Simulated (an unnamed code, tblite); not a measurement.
Removing and adding an electron: Zr2C2 (the lowest singlet isomer of a short search). Total charge 0; singlet. Geometry: PBE0-D4/def2-TZVP. The unnamed code, gas phase; energy differences of separate SCF runs; the oxidised species was run as a doublet alone; the reduced species was run as a doublet alone.

| atom | x (Å) | y (Å) | z (Å) |
| --- | --- | --- | --- |
| Zr1 | 0.506 | 1.683 | 0.431 |
| Zr2 | 0.836 | -0.334 | -1.026 |
| C3 | -0.605 | -0.085 | 0.558 |
| C4 | -0.737 | -1.265 | 0.036 |

In the def2 sets Zr takes a core potential; there is no spin–orbit coupling. The xTB rows come from tblite. Another isomer (singlet) lies 0.08 eV lower at r2SCAN-D4/def2-TZVP.

```
             level  −HOMO (eV)  vertical IE (eV)  −LUMO (eV)  vertical EA (eV)  HOMO–LUMO gap (eV)  IE − EA (eV)                                                                   remarks
          GFN1-xTB        8.64             10.83        8.25              6.27                0.39          4.56                                                                         –
          GFN2-xTB        7.16              9.94        7.05                 –                0.11             –                                                                         –
  PBE-D4/def2-TZVP        3.98              6.35        3.35                 –                0.63             –                                spin-contaminated (⟨S²⟩ 0.91) (+1 doublet)
 PBE-D4/def2-TZVPD        3.98                 –        3.35              1.19                0.63             –                                              HOMO above zero (-1 doublet)
 PBE0-D4/def2-TZVP        4.71              6.20        2.28                 –                2.43             –                                spin-contaminated (⟨S²⟩ 0.97) (+1 doublet)
PBE0-D4/def2-TZVPD        4.71                 –        2.28              1.09                2.43             –  HOMO above zero (-1 doublet), spin-contaminated (⟨S²⟩ 1.00) (-1 doublet)
```

Run but left out: r2SCAN-D4/def2-TZVP (singlet: restricted singlet, unstable towards broken spin symmetry); r2SCAN-D4/def2-TZVPD (charge -1 doublet: ⟨S²⟩ 1.31, where a pure state has 0.75).   A HOMO above zero means that the electron is unbound at that level or that self-interaction error raises the level; the energy of removing that electron tells which. Raw xTB energy differences between charge states are shifted by several eV; the methods need an empirical correction for them.

Wall-clock times with 4 atoms in the input: PBE-D4/def2-TZVP single point in the unnamed code (2 runs), 1.6 to 8.5 s each on 4 threads; PBE-D4/def2-TZVPD single point in the unnamed code (2 runs), 1.7 to 10 s each on 4 threads; PBE0-D4/def2-TZVPD single point in the unnamed code (2 runs), 2.1 to 12 s each on 4 threads; PBE0-D4/def2-TZVP single point in the unnamed code (2 runs), 2 to 23 s each on 4 threads. They ran on Arm Neoverse V1. The hosts were shared with other jobs. The unnamed code was a development build.
